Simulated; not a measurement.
```yaml
crystal:
  periodic: [false, false, false]
  atoms:
    - {symbol: Ga, position_ang: [-0.254157, 0.099371, -0.031829]}
    - {symbol: Ga, position_ang: [-0.964964, -2.525413, -1.612465]}
    - {symbol: Ga, position_ang: [1.928307, -2.052444, -0.355741]}
    - {symbol: Ga, position_ang: [-1.135873, 2.748720, 0.976298]}
    - {symbol: O, position_ang: [3.582226, -2.673453, -0.075145]}
    - {symbol: O, position_ang: [-1.172673, 0.902205, 1.506822]}
    - {symbol: O, position_ang: [-0.225128, 1.996296, -0.538271]}
    - {symbol: O, position_ang: [-2.352525, 4.080092, 1.180358]}
    - {symbol: O, position_ang: [1.445711, -0.426176, 0.283802]}
    - {symbol: O, position_ang: [-0.877990, 4.306869, 1.870378]}
    - {symbol: O, position_ang: [0.742824, -3.031382, -1.288683]}
    - {symbol: O, position_ang: [-1.444033, -0.917103, -0.930353]}
    - {symbol: H, position_ang: [-1.990067, 0.514682, 1.871177]}
    - {symbol: H, position_ang: [4.092866, -2.031138, 0.453667]}
    - {symbol: H, position_ang: [-1.951070, -3.414342, -2.418958]}
    - {symbol: H, position_ang: [0.576576, 2.423227, -0.891047]}
basis:
  gaussian: {orbitals: def2-TZVP}
magnetization: {spin_polarized: true, initial_magnetization: 2}
hamiltonian: {xc: pbe0, dispersion: d4}
scf: {omitted_lower_state_checks: [starts]}
output: {orbitals: {seedname: orbitals}}
```

```sh
$ dft run in.yaml --threads 4 --pin off --events-out ev --progress --plain --max-ram 6963MiB
```

**Question.** Does this run fit into the memory that it is given?

**Answer.** No. It has 464 basis functions, and the program plans for 8 GiB where 7 GiB are given.

The PBE0-D4/def2-TZVP single point behind this (16 atoms in its input) lasted 15 s of wall time on 4 threads of Arm Neoverse N1. The host was shared, and the program was a development build.
